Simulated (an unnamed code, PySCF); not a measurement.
Si(F)2(Cl)(vinyl) (C2H3ClF2Si), SMILES F[Si](F)(C=C)Cl. Atoms are numbered in the order given.

```xyz
9

C     -2.5484     0.6494     0.3404
C     -1.4247     0.8620    -0.3587
Si     0.1825     0.1510     0.1725
F     -0.0341    -0.7257     1.5091
F      1.2573     1.2957     0.5378
Cl     1.0324    -1.0390    -1.2618
H     -2.5511     0.0477     1.2551
H     -3.5117     1.0666     0.0279
H     -1.4625     1.4660    -1.2732
```

Geometry optimised at B3LYP-D3(BJ)/def2-SVP. Other conformers were not sampled.

Two levels are set side by side: PBE-D3(BJ)/def2-SVP (unnamed code) and B3LYP-D3(BJ)/def2-SVP (unnamed code). Each level has its own optimised geometry; the coordinates shown are those of the second. Frequencies come from the Hessian of PySCF at each geometry. Differences are taken from unrounded values.

```tsv
quantity	B3LYP-D3(BJ)
mean bond length (Å)	1.467
bond C1–C2 (Å)	1.340
bond C2–Si3 (Å)	1.836
bond Si3–F4 (Å)	1.613
bond Si3–F5 (Å)	1.612
bond Si3–Cl6 (Å)	2.048
bond C1–H7 (Å)	1.095
bond C1–H8 (Å)	1.095
bond C2–H9 (Å)	1.097
highest harmonic wavenumber (cm⁻¹)	3223
mean harmonic wavenumber (cm⁻¹)	1060
zero-point energy (kcal/mol)	31.82
```

What does PBE-D3(BJ) give, and how far is it from B3LYP-D3(BJ)? (Estimate from the structure and the level; the computed values follow.)


| quantity | PBE-D3(BJ) | PBE-D3(BJ) minus B3LYP-D3(BJ) |
|---|---|---|
| mean bond length (Å) | 1.476 | 0.009 |
| bond C1–C2 (Å) | 1.349 | 0.008 |
| bond C2–Si3 (Å) | 1.843 | 0.007 |
| bond Si3–F4 (Å) | 1.625 | 0.012 |
| bond Si3–F5 (Å) | 1.624 | 0.012 |
| bond Si3–Cl6 (Å) | 2.054 | 0.006 |
| bond C1–H7 (Å) | 1.103 | 0.008 |
| bond C1–H8 (Å) | 1.103 | 0.008 |
| bond C2–H9 (Å) | 1.105 | 0.008 |
| highest harmonic wavenumber (cm⁻¹) | 3160 | -63 |
| mean harmonic wavenumber (cm⁻¹) | 1031 | -29 |
| zero-point energy (kcal/mol) | 30.94 | -0.88 |

Exact exchange shortens and stiffens bonds; PBE has none. Differences between two approximate levels are no errors against the true value.
